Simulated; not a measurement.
The numbers below are computed, except where a source is named.
No I, 102 electrons, occupied as [Rn] 5f14 7s2.

Code: a radial shooting solver on a logarithmic mesh with Libxc functionals. Model: Dirac Kohn-Sham, BLYP, spin-unpolarised, spherical densities, finite nucleus; Fermi nuclear charge, rms radius 5.9 fm (estimated from 0.836 A^(1/3) + 0.57 fm).

Energy parts (eV):
| part | energy |
|---|---|
| total | -1000323.32 |
| kinetic | 1306535.14 |
| electron-nucleus | -2658732.51 |
| Hartree | 367786.94 |
| exchange-correlation | -15912.89 |

Orbitals (lengths in bohr, moments of r in powers of bohr):
orbital,occ.,eigenvalue (eV),<r^2>,<r>
1s1/2,2,-149478.5,0.0001930,0.01162
2s1/2,2,-29077.71,0.002789,0.04784
2p1/2,2,-28192.94,0.001866,0.03804
2p3/2,4,-21705.46,0.003019,0.04973
3s1/2,2,-7568.489,0.01816,0.1253
3p1/2,2,-7151.363,0.01609,0.1168
3p3/2,4,-5616.817,0.02209,0.1377
3d3/2,4,-4960.775,0.01635,0.1180
3d5/2,6,-4670.664,0.01792,0.1240
4s1/2,2,-2034.736,0.08252,0.2700
4p1/2,2,-1838.308,0.08109,0.2666
4p3/2,4,-1418.051,0.1064,0.3060
4d3/2,4,-1108.556,0.1031,0.2991
4d5/2,6,-1034.852,0.1107,0.3103
4f5/2,6,-626.9406,0.09901,0.2921
4f7/2,8,-606.2240,0.1025,0.2974
5s1/2,2,-469.0840,0.3339,0.5462
5p1/2,2,-386.6299,0.3538,0.5610
5p3/2,4,-275.8293,0.4655,0.6437
5d3/2,4,-155.3142,0.5578,0.7006
5d5/2,6,-139.0640,0.6036,0.7287
5f5/2,6,-6.7248,1.352,1.040
5f7/2,8,-4.3944,1.511,1.090
6s1/2,2,-63.0351,1.639,1.210
6p1/2,2,-38.4055,2.058,1.350
6p3/2,4,-21.9615,3.126,1.658
7s1/2,2,-4.0688,16.17,3.757

The highest occupied level is 7s1/2 at -4.069 eV. The density falls to 0.001 e/bohr^3 at r = 4.95 bohr.

Cost: the calculation behind this took 0.25 s of wall time on one thread (processor not recorded).
